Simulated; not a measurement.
C$_{3}$H$_{5}$NSi. Total charge 0; spin multiplicity 1. The bonds changed during the relaxation, so this is another structure than the one it started from.

```tsv
atom	x (Å)	y (Å)	z (Å)
Si1	0.3806	0.1656	-1.6701
C2	-0.2675	-0.1561	-0.0085
C3	-1.0951	-0.7827	0.8113
N4	-1.2763	-0.8644	2.0314
C5	0.0047	0.1272	1.4962
H6	0.3834	1.6208	-1.9760
H7	-0.5065	-0.5476	-2.6213
H8	1.7775	-0.3231	-1.8236
H9	-0.2835	1.1120	1.8459
H10	0.8827	-0.3517	1.9146
```

(1) Give the diagnostics of a CCSD(T)/def2-TZVPP run (frozen core). (Best estimate.)

Answers

(1) The calculation gave: T1 = 0.0148, largest single amplitude 0.025, largest double 0.042, (T) share of the correlation energy 5.1 %, 10 CCSD cycles. The RHF solution is stable towards an unrestricted one. T1 lies under the customary mark of 0.02 for closed shells.
